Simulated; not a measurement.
Results of a calculation; reference values are marked as such.
All-electron atom: Rf VIII in [Rn] 5f10 7p1 (not the ground configuration).

Level of theory: scalar-relativistic Kohn-Sham, LDA (Slater exchange, Perdew-Wang correlation), spin-polarised, spherical densities, finite nucleus; open shells are filled with parallel spins first (spin-orbit coupling, left out, can overturn this in heavy ions); Fermi nuclear charge, rms radius 5.95 fm (estimated from 0.836 A^(1/3) + 0.57 fm) (a radial shooting solver on a logarithmic mesh with Libxc functionals).

Energy parts (hartree):
| part | energy |
|---|---|
| total | -38428.0995 |
| kinetic | 48047.7784 |
| electron-nucleus | -99510.4039 |
| Hartree | 13604.2462 |
| exchange-correlation | -569.7202 |

Orbitals (lengths in bohr, moments of r in powers of bohr):
| orbital | occ. | eigenvalue (hartree) | <r^2> |
|---|---|---|---|
| 1s up | 1 | -5793.550 | 0.0001814 |
| 1s down | 1 | -5793.549 | 0.0001814 |
| 2s up | 1 | -1142.076 | 0.002663 |
| 2s down | 1 | -1142.073 | 0.002663 |
| 2p up | 3 | -901.3407 | 0.002578 |
| 2p down | 3 | -901.3379 | 0.002578 |
| 3s up | 1 | -302.5848 | 0.01715 |
| 3s down | 1 | -302.5543 | 0.01715 |
| 3p up | 3 | -237.5331 | 0.01950 |
| 3p down | 3 | -237.5007 | 0.01950 |
| 3d up | 5 | -191.5008 | 0.01646 |
| 3d down | 5 | -191.4739 | 0.01646 |
| 4s up | 1 | -85.63506 | 0.07725 |
| 4s down | 1 | -85.61237 | 0.07725 |
| 4p up | 3 | -64.49375 | 0.09395 |
| 4p down | 3 | -64.47249 | 0.09393 |
| 4d up | 5 | -46.96215 | 0.1013 |
| 4d down | 5 | -46.93865 | 0.1013 |
| 4f up | 7 | -29.69844 | 0.09397 |
| 4f down | 7 | -29.66649 | 0.09391 |
| 5s up | 1 | -23.64316 | 0.3068 |
| 5s down | 1 | -23.55580 | 0.3062 |
| 5p up | 3 | -16.72000 | 0.3992 |
| 5p down | 3 | -16.61598 | 0.3985 |
| 5d up | 5 | -10.52601 | 0.5212 |
| 5d down | 5 | -10.41409 | 0.5211 |
| 5f up | 7 | -4.75483 | 0.8345 |
| 5f down | 3 | -4.64723 | 0.8427 |
| 6s up | 1 | -6.71635 | 1.293 |
| 6s down | 1 | -6.63129 | 1.303 |
| 6p up | 3 | -4.82057 | 1.858 |
| 6p down | 3 | -4.75717 | 1.873 |
| 6d up | 0 | -3.13356 | 2.994 |
| 6d down | 0 | -3.08462 | 2.996 |
| 6f up | 0 | -1.81626 | 6.384 |
| 6f down | 0 | -1.76226 | 6.422 |
| 7s up | 0 | -2.79639 | 5.094 |
| 7s down | 0 | -2.73948 | 5.082 |
| 7p up | 1 | -2.21999 | 7.109 |
| 7p down | 0 | -2.15868 | 7.183 |

The highest occupied level is 7p up at -60.409 eV. The configuration is held as typed, so some empty levels lie below it. Spin moment in Bohr magnetons: 5. The density falls to 0.001 e/bohr^3 at r = 3.64 bohr.

Run time: the run behind this took 0.3 s (wall time) on one thread (processor not recorded).
